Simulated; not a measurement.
Basis sets compared for LiCp (C₅H₅Li). The state is a singlet with charge 0. Geometry PBE0-D4/def2-SVP. The program on 4 threads of Arm Neoverse V2 on a shared host; times are rough, and most runs start from earlier orbitals.

```xyz
11

Li    0.932    1.193   -0.383
C     0.708   -0.884   -0.439
C    -0.367   -0.266   -1.127
C    -1.055    0.566   -0.208
C    -0.405    0.462    1.048
C     0.684   -0.435    0.905
H     1.414   -1.599   -0.864
H    -0.633   -0.422   -2.173
H    -1.942    1.162   -0.423
H    -0.704    0.965    1.968
H     1.369   -0.743    1.696
```

Binding counts from free atoms (Li doublet, C triplet, H doublet) in the same basis, without a counterpoise term.

```tsv
level	functions	energy (Eh)	HOMO (eV)	LUMO (eV)	binding per atom (eV)	wall time
PBE-D4/def2-SVP	104	-200.6659	-4.99	-1.13	4.86	0.95 s
PBE0-D4/def2-SVP	104	-200.6953	-6.02	-0.62	4.78	1.3 s
```

**Question.** Estimate the rows for PBE-D4/def2-TZVP, PBE0-D4/def2-TZVP.

**Answer.** 
| level | functions | energy (Eh) | HOMO (eV) | LUMO (eV) | binding per atom (eV) | wall time |
| --- | --- | --- | --- | --- | --- | --- |
| PBE-D4/def2-TZVP | 199 | -200.8773 | -5.05 | -1.20 | 4.79 | 1.6 s |
| PBE0-D4/def2-TZVP | 199 | -200.9037 | -6.03 | -0.67 | 4.71 | 2.2 s |
